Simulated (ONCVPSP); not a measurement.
Logarithmic derivatives: Ga (Z = 31), ONCV

```json
{
  "Element": "gallium (Ga)",
  "Generator": "ONCVPSP 4.0.1",
  "Type": "optimised norm-conserving Vanderbilt (ONCV)",
  "Functional": "PBE",
  "Relativity": "scalar-relativistic",
  "Frozen core": "[Ar] 3d10",
  "Valence charge": "3",
  "Reference configuration": "4s2 (charge +1)",
  "Partial waves": "4s: rc 2.14 bohr, ncon 5, nbas 8, qcut 3.8 1/bohr, 1 projector; p scattering state at 0.26 Ha: rc 2.32 bohr, ncon 4, nbas 7, qcut 4.1 1/bohr, 3 projectors, debl 3.2 Ha",
  "Local potential": "polynomial inside 1.74 bohr (lpopt 5, dvloc0 -1 Ha)",
  "Core correction": "none"
}
```

In the p channel the program set the typed energies aside and used 0.050, 3.250, 6.450 Ha.

The phase is arctan(r·R′/R) of the radial function R(r), unwrapped; energies in Ha, scanned from -2 to 5 Ha. A pole is an energy at which the radial function vanishes at the test radius. The pseudo phase is shifted by a multiple of π to meet the all-electron one at the reference energy, and phase errors are pseudo minus all-electron; the curves can meet again beyond the range given. Levels narrower than the energy grid can be missing from the lists of poles.

**Question.** For each channel, where are the poles, and over which energies does the pseudopotential scatter like the atom?

**Answer.**

```tsv
channel	radius (bohr)	reference energy (Ha)	poles, all-electron	poles, pseudo	unbroken range about the reference energy with phases within 0.05 rad	phase error 1 Ha above the reference energy (rad)
s	2.17	-0.60	0.57	0.37, 1.25	below 0.4	-0.047
p	2.36	0.05	0.83	0.83	the whole range	-0.000
```

Note: no bound ghost flagged; GHOST(+) flagged for s at 26.0 eV.

Phases in the s channel:

```
E (Ha)  all-electron  pseudo
 -1.98         1.094   1.089
 -1.80         1.024   1.017
 -1.62         0.922   0.914
 -1.44         0.765   0.755
 -1.26         0.510   0.497
 -1.08         0.101   0.089
 -0.90        -0.409  -0.414
 -0.72        -0.821  -0.822
 -0.54        -1.080  -1.081
 -0.36        -1.241  -1.243
 -0.18        -1.347  -1.352
  0.00        -1.422  -1.433
  0.18        -1.479  -1.500
  0.36        -1.526  -1.566
  0.54        -1.565  -1.658
  0.72        -1.601  -2.064
  0.90        -1.634  -4.485
  1.08        -1.667  -4.654
  1.26        -1.701  -4.716
  1.44        -1.739  -4.759
  1.62        -1.782  -4.795
  1.80        -1.835  -4.830
  1.98        -1.904  -4.868
  2.16        -2.000  -4.911
  2.34        -2.147  -4.963
  2.52        -2.391  -5.031
  2.70        -2.809  -5.127
  2.88        -3.373  -5.278
  3.06        -3.830  -5.540
  3.24        -4.100  -6.005
  3.42        -4.259  -6.613
  3.60        -4.360  -7.058
  3.78        -4.429  -7.305
  3.96        -4.479  -7.448
  4.14        -4.518  -7.538
  4.32        -4.548  -7.601
  4.50        -4.573  -7.647
  4.68        -4.595  -7.682
  4.86        -4.613  -7.710
```

Run time: the ONCVPSP run behind this took 2.8 s (wall time) on one thread (processor not recorded).
